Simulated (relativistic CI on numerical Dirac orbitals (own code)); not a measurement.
# Forbidden transitions in Cf XXIX

Method of calculation: Dirac-Coulomb-Breit CI, KLI orbitals optimised for each configuration, a model potential for QED, unscaled Slater integrals (own radial code, finite nucleus).

Configurations in the expansion (outside the closed core [Kr] 4d10 4f14): 5s²5p⁶5d², 5s²5p⁶5d5f, 5s²5p⁵5d³, 5s²5p⁶5d6s, 5s²5p⁶5d5g, 5s5p⁶5d³, 5s²5p⁵5d²5f, 5s²5p⁶5d6p, 5s²5p⁶5f6s, 5s²5p⁵5d²5g, 5s5p⁶5d²5f, 5s²5p⁶5f², 5s²5p⁵5f³, 5s²5p⁶6s², 5s²5p⁵5f6s². Double excitations out of closed p, d and f shells are left out; levels of such configurations are missing from the list, as are those of other unlisted configurations, and high levels can miss mixing partners. These lack a partner that the ground configuration has and come out too high: 5s²5p⁵5d²5g, 5s5p⁶5d²5f.

```tsv
λ vac (nm)	Lower	Upper	Type	A (s⁻¹)	log gf
6.4409	5s²5p⁶5d² ³F3 [3]	5s²5p⁶5d6s ¹D2 [105]	E2	1.71e+07	-4.27
6.4806	5s²5p⁶5d² ³F3 [3]	5s²5p⁶5d6s ³D3 [104]	E2	2.06e+07	-4.04
6.4959	5s²5p⁶5d² ³F2 [1]	5s²5p⁶5d6s ³D2 [90]	E2	4.32e+07	-3.86
6.5185	5s²5p⁶5d² ³F2 [1]	5s²5p⁶5d6s ³D1 [89]	E2	3.91e+07	-4.13
6.5289	5s²5p⁶5d² ³P2 [4]	5s²5p⁶5d6s ¹D2 [105]	E2	8.56e+06	-4.56
6.5618	5s²5p⁶5d² ¹G4 [6]	5s²5p⁶5d6s ¹D2 [105]	E2	3.28e+07	-3.97
6.5697	5s²5p⁶5d² ³P2 [4]	5s²5p⁶5d6s ³D3 [104]	E2	1.72e+07	-4.11
6.6005	5s²5p⁶5d² ³P1 [5]	5s²5p⁶5d6s ³D3 [104]	E2	1.23e+07	-4.25
6.6030	5s²5p⁶5d² ¹G4 [6]	5s²5p⁶5d6s ³D3 [104]	E2	2.16e+07	-4.01
6.6986	5s²5p⁶5d² ³P0 [2]	5s²5p⁶5d6s ³D2 [90]	E2	1.14e+07	-4.42
7.0951	5s²5p⁶5d² ³F3 [3]	5s²5p⁶5d6s ³D2 [90]	E2	2.29e+07	-4.06
7.1167	5s²5p⁶5d² ³F4 [7]	5s²5p⁶5d6s ¹D2 [105]	E2	3.78e+07	-3.84
7.1221	5s²5p⁶5d² ³F3 [3]	5s²5p⁶5d6s ³D1 [89]	E2	2.32e+07	-4.28
7.1652	5s²5p⁶5d² ³F4 [7]	5s²5p⁶5d6s ³D3 [104]	E2	3.59e+07	-3.71
7.1977	5s²5p⁶5d² ¹D2 [8]	5s²5p⁶5d6s ¹D2 [105]	E2	3.57e+07	-3.86
7.2020	5s²5p⁶5d² ³P2 [4]	5s²5p⁶5d6s ³D2 [90]	E2	8.28e+06	-4.49
7.2298	5s²5p⁶5d² ³P2 [4]	5s²5p⁶5d6s ³D1 [89]	E2	2.33e+07	-4.26
7.2421	5s²5p⁶5d² ¹G4 [6]	5s²5p⁶5d6s ³D2 [90]	E2	3.81e+07	-3.82
7.2473	5s²5p⁶5d² ¹D2 [8]	5s²5p⁶5d6s ³D3 [104]	E2	6.91e+06	-4.42
7.2671	5s²5p⁶5d² ³P1 [5]	5s²5p⁶5d6s ³D1 [89]	E2	2.00e+07	-4.32
7.4195	5s²5p⁶5d² ¹G4 [6]	5s²5p⁶5d5f ³H°6 [87]	M2	2.84e+03	-7.52
7.4912	5s²5p⁶5d² ¹S0 [9]	5s²5p⁶5d6s ¹D2 [105]	E2	7.47e+06	-4.50
8.1368	5s²5p⁶5d² ³F4 [7]	5s²5p⁶5d5f ³H°6 [87]	M2	1.15e+04	-6.83
8.9265	5s²5p⁶5d² ¹G4 [6]	5s²5p⁵5d³ ³H°6 [51]	M2	5.11e+03	-7.10
9.1786	5s²5p⁶5d² ³F4 [7]	5s²5p⁵5d³ ³H°6 [67]	M2	1.86e+03	-7.51
12.201	5s²5p⁵5d³ ³I°7 [45]	5s²5p⁵5d³ ³I°6 [130]	M1	4.97e+06	-3.84
12.669	5s²5p⁵5d³ ³H°6 [51]	5s²5p⁵5d³ ³I°6 [130]	M1	2.51e+06	-4.10
52.731	5s²5p⁶5d² ³P1 [5]	5s²5p⁶5d² ¹S0 [9]	M1	1.02e+05	-5.37
57.061	5s²5p⁵5d³ ³G°5 [19]	5s²5p⁵5d³ ³H°6 [51]	M1	7.34e+03	-5.33
61.260	5s²5p⁶5d² ³F3 [3]	5s²5p⁶5d² ¹D2 [8]	M1	8.82e+03	-5.61
66.256	5s²5p⁶5d² ³F2 [1]	5s²5p⁶5d² ³P2 [4]	M1	2.04e+04	-5.17
67.827	5s²5p⁶5d² ³F3 [3]	5s²5p⁶5d² ³F4 [7]	M1	4.42e+04	-4.56
68.045	5s²5p⁵5d³ ⁵G°5 [36]	5s²5p⁵5d³ ³H°6 [67]	M1	2.85e+04	-4.59
70.265	5s²5p⁶5d² ³P2 [4]	5s²5p⁶5d² ¹D2 [8]	M1	3.57e+04	-4.88
72.159	5s²5p⁵5d³ ³H°6 [23]	5s²5p⁵5d³ ³I°7 [45]	M1	1.41e+04	-4.78
73.541	5s²5p⁵5d³ ⁵G°6 [38]	5s²5p⁵5d³ ³H°6 [67]	M1	3.22e+04	-4.47
73.962	5s²5p⁶5d² ³P1 [5]	5s²5p⁶5d² ¹D2 [8]	M1	1.56e+04	-5.19
76.917	5s²5p⁶5d² ³F2 [1]	5s²5p⁶5d² ³F3 [3]	M1	4.15e+04	-4.59
77.745	5s²5p⁵5d³ ³G°5 [28]	5s²5p⁵5d³ ³H°6 [51]	M1	7.74e+03	-5.04
78.534	5s²5p⁵5d³ ³G°5 [19]	5s²5p⁵5d³ ⁵G°6 [38]	M1	8.09e+03	-5.01
82.684	5s²5p⁵5d³ ³H°6 [23]	5s²5p⁵5d³ ⁵G°6 [38]	M1	2.37e+04	-4.50
84.157	5s²5p⁶5d² ¹G4 [6]	5s²5p⁶5d² ³F4 [7]	M1	1.21e+04	-4.94
84.361	5s²5p⁵5d³ ³G°5 [44]	5s²5p⁵5d³ ³H°6 [67]	M1	1.03e+04	-4.84
89.706	5s²5p⁶5d² ³P0 [2]	5s²5p⁶5d² ³P1 [5]	M1	1.78e+04	-5.19
106.71	5s²5p⁶5d5f ³H°5 [75]	5s²5p⁶5d5f ³H°6 [87]	M1	1.65e+04	-4.44
```

Terms are leading LS components. Brackets give the number of a level in order of energy, since labels repeat. The list gives strong lines, with weight on those to low levels, among the lowest 200 of 1637 levels, so that lines to higher ones, which can be the strongest, are missing. Levels whose partners in the same complex of configurations lie outside the list can be far off, and so can their lines. Rates are taken at the computed energies, electric ones in the length gauge.

At this charge energies of transitions that change n are usually good to better than 1 %, and those within a shell (Δn = 0) to a few per cent. Terms inside the open d or f shell come out 10 to 20 % too wide with unscaled integrals.

LS names give the leading component of a level, which can be under half, so a name can repeat, a term be missing and a line seem to break the LS rules.

Cost: the calculation behind this took 1.3 s of wall time on one thread of Intel Xeon 6975P-C (Granite Rapids). The host was shared, so the time is rough.
